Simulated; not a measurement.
Results of a calculation; reference values are marked as such.
Spin polarisation of the 5s1 shell in neutral rubidium. Start: [Kr] 5s(up 0.5, down 0.5); electrons of 5s are moved from spin down to spin up, other shells keep equal spins. Level of theory: non-relativistic Kohn-Sham, PBE, spin-polarised, spherical densities, point nucleus (a radial shooting solver on a logarithmic mesh with Libxc functionals). Estimate the energy gained and the exchange splitting at a moment of 0.75 Bohr magnetons.

Answer. At moment 0.75 the spin-polarisation energy is -0.072 eV and the 5s exchange splitting 0.382 eV, that is 0.509 eV per Bohr magneton; E = -I m^2/4 would give I = 0.512 eV.

Timing: two timed runs behind this took 0.23 s of wall time each, on one thread (processor not recorded).
